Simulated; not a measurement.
Species: neutral tantalum. Configuration: [Xe] 4f14 5d1 6s2 6d2 (not the ground configuration).

Method: scalar-relativistic Kohn-Sham, BP86, spin-polarised, spherical densities, finite nucleus; open shells are filled with parallel spins first (spin-orbit coupling, left out, can overturn this in heavy ions); Fermi nuclear charge, rms radius 5.3507 fm; computed with a radial shooting solver on a logarithmic mesh with Libxc functionals.

Energy parts (eV):
part                       energy
total                  -424596.77
kinetic                 466359.63
electron-nucleus      -1047552.06
Hartree                 165209.26
exchange-correlation     -8613.60

Orbitals (lengths in bohr, moments of r in powers of bohr):
orbital  occ.  eigenvalue (eV)   <1/r>       <r^4>
1s down     1        -67368.19   85.41   6.205e-07
1s up       1        -67368.18   85.41   6.205e-07
2s up       1        -11585.83   19.96  0.00009384
2s down     1        -11585.78   19.96  0.00009384
2p up       3        -10157.30   18.15  0.00007324
2p down     3        -10157.26   18.15  0.00007324
3s up       1        -2664.122   7.388    0.003463
3s down     1        -2664.111   7.388    0.003463
3p up       3        -2239.012   6.837    0.003712
3p down     3        -2238.999   6.837    0.003712
3d up       5        -1742.170   6.464    0.002875
3d down     5        -1742.139   6.463    0.002875
4s up       1        -553.3786   3.134     0.08203
4s down     1        -553.3374   3.134     0.08203
4p up       3        -413.8874   2.851      0.1094
4p down     3        -413.8490   2.851      0.1094
4d up       5        -235.1407   2.532      0.1634
4d down     5        -235.0934   2.532      0.1632
5s up       1         -85.9814   1.217       2.670
5s down     1         -85.4862   1.220       2.646
5p up       3         -52.0574   1.025       5.196
5p down     3         -51.4029   1.029       5.155
4f up       7         -37.6715   2.004      0.6547
4f down     7         -37.5500   2.007      0.6410
5d up       1         -14.0866  0.6864       30.18
5d down     0         -13.3019  0.6851       30.95
6s up       1         -12.7843  0.4513       120.5
6s down     1         -12.1985  0.4484       121.1
6p up       0          -6.6328  0.3458       363.5
6p down     0          -6.0972  0.3472       351.6
7s up       0          -2.4865  0.1813        4049
6d up       2          -1.4026  0.1813        4577

The highest occupied level is 6d up at -1.403 eV. The configuration is held as typed, so some empty levels lie below it. The electron density at the nucleus is 1.395e+06 e/bohr^3 (large components only). Spin moment in Bohr magnetons: 3. Summed over all electrons, <r^2> = 157.4 bohr^2, which gives a Langevin (diamagnetic) susceptibility term of -125 x 10^-6 cm^3/mol.

The run behind this took 0.33 s of wall time on one thread (processor not recorded).
